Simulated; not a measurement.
U23+, 69 electrons, occupied as [Xe] 4f14 5d1.

Method: Dirac Kohn-Sham, BLYP, spin-unpolarised, spherical densities, finite nucleus; open shells fill j = l - 1/2 first; Fermi nuclear charge, rms radius 5.8571 fm; computed with a radial shooting solver on a logarithmic mesh with Libxc functionals.

Energy parts (hartree):
total: -27870.5731
kinetic: 34121.8842
electron-nucleus: -70504.9155
Hartree: 8971.0850
exchange-correlation: -458.6268

Orbitals (lengths in bohr, moments of r in powers of bohr; <r^-3> diverges for s and p1/2):
1s1/2: occ. 2; eigenvalue (hartree) -4270.592; small-component weight 1.27e-01
2s1/2: occ. 2; eigenvalue (hartree) -814.1534; small-component weight 3.00e-02
2p1/2: occ. 2; eigenvalue (hartree) -786.6893; small-component weight 3.02e-02
2p3/2: occ. 4; eigenvalue (hartree) -645.9969; <r^-3> 35350; small-component weight 2.55e-02
3s1/2: occ. 2; eigenvalue (hartree) -220.2879; small-component weight 1.03e-02
3p1/2: occ. 2; eigenvalue (hartree) -207.6238; small-component weight 1.03e-02
3p3/2: occ. 4; eigenvalue (hartree) -175.1560; <r^-3> 8783; small-component weight 8.91e-03
3d3/2: occ. 4; eigenvalue (hartree) -154.8082; <r^-3> 1564; small-component weight 8.81e-03
3d5/2: occ. 6; eigenvalue (hartree) -148.2093; <r^-3> 1204; small-component weight 8.46e-03
4s1/2: occ. 2; eigenvalue (hartree) -70.44379; small-component weight 3.77e-03
4p1/2: occ. 2; eigenvalue (hartree) -64.69270; small-component weight 3.67e-03
4p3/2: occ. 4; eigenvalue (hartree) -56.14196; <r^-3> 2343; small-component weight 3.15e-03
4d3/2: occ. 4; eigenvalue (hartree) -46.89547; <r^-3> 393.0; small-component weight 2.95e-03
4d5/2: occ. 6; eigenvalue (hartree) -45.30897; <r^-3> 294.7; small-component weight 2.82e-03
4f5/2: occ. 6; eigenvalue (hartree) -33.16001; <r^-3> 73.59; small-component weight 2.50e-03
4f7/2: occ. 8; eigenvalue (hartree) -32.73917; <r^-3> 68.96; small-component weight 2.44e-03
5s1/2: occ. 2; eigenvalue (hartree) -29.44651; small-component weight 1.35e-03
5p1/2: occ. 2; eigenvalue (hartree) -27.08379; small-component weight 1.28e-03
5p3/2: occ. 4; eigenvalue (hartree) -24.69352; <r^-3> 671.9; small-component weight 1.13e-03
5d3/2: occ. 1; eigenvalue (hartree) -21.01639; <r^-3> 105.4; small-component weight 1.00e-03
5d5/2: occ. 0; eigenvalue (hartree) -20.59194; <r^-3> 79.89; small-component weight 9.74e-04

The highest occupied level is 5d3/2 at -571.89 eV. The electron density at the nucleus is 6.137e+06 e/bohr^3.

The run behind this needed 0.14 s of wall time on one thread (processor not recorded).
